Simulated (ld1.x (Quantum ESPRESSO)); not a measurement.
# Ni (Z = 28): PAW pseudisation with LDA (PZ), scalar-relativistic reference atom.

| Property | Result |
| --- | --- |
| Element | nickel |
| Generator | ld1.x (Quantum ESPRESSO) 7.5 |
| Type | PAW |
| Functional | LDA (PZ) |
| Relativity | scalar-relativistic |
| Frozen core | [Ne] |
| Valence charge | 18 |
| Reference configuration | 3s2 3p6 3d8 4s2 4p0 |
| Partial waves | 3s (bound): rcut 1.10, rcutus 1.40 bohr; 4s (bound): rcut 1.10, rcutus 1.40 bohr; 3p (bound): rcut 1.30, rcutus 1.80 bohr; 4p (bound, empty): rcut 1.30, rcutus 1.80 bohr; 3d (bound): rcut 0.95, rcutus 1.05 bohr; 3d channel at 1.65 Ry: rcut 0.95, rcutus 1.05 bohr |
| Local potential | all-electron potential smoothed inside 2.04 bohr (lloc = -1) |
| Core correction | Bessel-smoothed model core inside 1.00 bohr |
| Augmentation charge | BESSEL, radius 0.75 bohr |

Results:

- Cutoffs needed: 120 Ry and 200 Ry (the cutoffs (Ry, on a coarse ladder) from which the occupation-weighted sum of valence levels, in a spherical-Bessel basis at the reference potential, stays within 10 and 1 mRy of its value at 400 Ry)
- Ghost test: no extra level below or beside the all-electron valence levels (s, p, d, f tested) (spherical-Bessel basis up to 400 Ry, 20 bohr box)
- Configuration tests: test run stopped at test 2 of 9 (negative rho)
- Lowest eigenvalue of the overlap operator: 0.11 (s channel)

Generation and tests took about 1.2 s on one core of a shared server CPU.
